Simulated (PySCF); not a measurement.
**The 43-electron isoelectronic series, spin-free X2C**

All values are computed (PySCF 2.14, energy differences of UHF-based or UKS calculations, no spin-orbit coupling). Each ion has its own even-tempered basis scaled to its charge (18s14p8d4f3g for the first); frozen: [Ar] 3d10. Ionisation energies in eV.

| ion | configuration | UHF | LDA | PBE | PBE0 | r2SCAN | MP2 (outer shells) | NIST (with spin-orbit, Breit and QED) |
| --- | --- | --- | --- | --- | --- | --- | --- | --- |
| Bk⁵⁴⁺ | [Kr] 4d7 (4F) | 3339.0 | 3340.9 | 3341.2 | 3341.3 | 3341.0 | 3339.2 | 3315 ± 5 (t) |
| Cf⁵⁵⁺ | [Kr] 4d7 (4F) | 3449.9 | 3451.8 | 3452.1 | 3452.1 | 3451.9 | 3450.1 | 3424 ± 5 (t) |
| Es⁵⁶⁺ | [Kr] 4d7 (4F) | 3562.3 | 3564.2 | 3564.6 | 3564.6 | 3564.4 | 3562.6 | 3535 ± 5 (t) |
| Md⁵⁸⁺ | [Kr] 4d7 (4F) | 3793.4 | 3795.3 | 3795.7 | 3795.7 | 3795.5 | 3793.7 | 3762 ± 6 (t) |
| No⁵⁹⁺ | [Kr] 4d7 (4F) | 3912.2 | 3914.1 | 3914.5 | 3914.5 | 3914.3 | 3912.4 | 3878 ± 7 (t) |
| Lr⁶⁰⁺ | [Kr] 4d7 (4F) | 4031.8 | 4033.7 | 4034.1 | 4034.1 | 4033.9 | 4032.1 | 3996 ± 10 (t) |
| Rf⁶¹⁺ | [Kr] 4d7 (4F) | 4153.3 | 4155.2 | 4155.7 | 4155.7 | 4155.4 | 4153.6 | 4116 ± 12 (t) |
| Db⁶²⁺ | [Kr] 4d7 (4F) | 4277.5 | 4279.4 | 4279.9 | 4279.9 | 4279.6 | 4277.8 | 4237 ± 15 (t) |
| Sg⁶³⁺ | [Kr] 4d7 (4F) | 4402.7 | 4404.6 | 4405.0 | 4405.0 | 4404.8 | 4402.9 | 4360 ± 19 (t) |

Q: Interpolate the row of Fm⁵⁷⁺.

A: configuration [Kr] 4d7 (4F); UHF 3677.4; LDA 3679.3; PBE 3679.7; PBE0 3679.7; r2SCAN 3679.4; MP2 (outer shells) 3677.6; NIST (with spin-orbit, Breit and QED) 3647 ± 6 (t).

Each ion has its own basis, which adds noise of up to about 0.1 % along the series.

NIST values marked (s) are semi-empirical, (t) theoretical. Open shells are high-spin determinants of the terms that Hund's rules give; for the heavier ions, far from LS coupling, these are not the ground levels.

Spin-orbit coupling of the open shells is absent from the calculated values and included in NIST's; it grows fast with Z.
